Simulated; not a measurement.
Reactions of C₃H₉BO (`BOCCC`).

Computed with an electronic-structure code on PBE0-D4/def2-TZVP structures; ΔE is electronic, products minus reactants. CCSD(T)/CBS adds triple-zeta CCSD(T) − MP2 to the extrapolated MP2 energy (def2 sets, frozen cores). This one scheme is used for every species. DFT in def2-TZVPP. For Br, Ge outer-core shells are correlated without core-valence functions, which leaves a few kJ/mol of doubt a bond. Scalar relativity is left out up to krypton. One conformer a species, not always the lowest. Close contacts that the SMILES don't draw, and that count in the energies: O···B 1.76 Å in `BC(C)CO`; O···B 1.67 Å in `BC(O)CC`.

```json
{"reaction": "`BOCCC` + `CCCBN` → `BCBN` + `CCCOCC`", "CCSD(T)/CBS(def2) (kJ/mol)": "?"}
{"reaction": "`BOCCC` + `C[CH2][GeH3]` → `B[CH](C)[GeH3]` + `CCCO`", "CCSD(T)/CBS(def2) (kJ/mol)": "?"}
{"reaction": "`BOCCC` + `COCN` → `BNCOC` + `CCCO`", "CCSD(T)/CBS(def2) (kJ/mol)": "7"}
{"reaction": "`BOCCC` + `CCCCCC` → `CCCC(CC)CC` + `BOC`", "CCSD(T)/CBS(def2) (kJ/mol)": "10"}
{"reaction": "`BOCCC` → `BC(C)CO`", "CCSD(T)/CBS(def2) (kJ/mol)": "151"}
{"reaction": "`BOCCC` + HBr → `CCCBr` + `BO`", "CCSD(T)/CBS(def2) (kJ/mol)": "-31"}
{"reaction": "`BOCCC` → `BC(O)CC`", "CCSD(T)/CBS(def2) (kJ/mol)": "144"}
{"reaction": "`BOCCC` + `O=COC(F)[SiH3]` → `BC(F)OC=O` + `CCCO[SiH3]`", "CCSD(T)/CBS(def2) (kJ/mol)": "51"}
{"reaction": "`BOCCC` + `CNN` → `CN(C)N` + `BOCC`", "CCSD(T)/CBS(def2) (kJ/mol)": "?"}
{"reaction": "`BOCCC` + `OC[SiH](F)F` → `BOC[SiH](F)F` + `CCCO`", "CCSD(T)/CBS(def2) (kJ/mol)": "2"}
```

Fill in the missing values. (Best estimate.)

The program gave: `BOCCC` + `CCCBN` → `BCBN` + `CCCOCC`: +153.8 kJ/mol; `BOCCC` + `C[CH2][GeH3]` → `B[CH](C)[GeH3]` + `CCCO`: +129.2 kJ/mol; `BOCCC` + `CNN` → `CN(C)N` + `BOCC`: +10.4 kJ/mol.

Largest T1 diagnostic: 0.015, for `O=COC(F)[SiH3]`.

Wall times of runs on species here (2 to 26 atoms): PBE0-D4/def2-TZVPP single point (25 runs), 0.5 to 7.5 s each on 2 to 6 threads, plus one NVIDIA H100 GPU for 3 of the runs; CCSD(T)/def2-TZVPP single point (25 runs), 0.89 s to 12 min each on 2 to 6 threads, plus one NVIDIA H100 GPU for 5 of the runs. They ran on various AMD EPYC, Arm Neoverse and Intel Xeon processors (where recorded). Some hosts and some GPUs were shared, so the times are rough. The program was a development build.
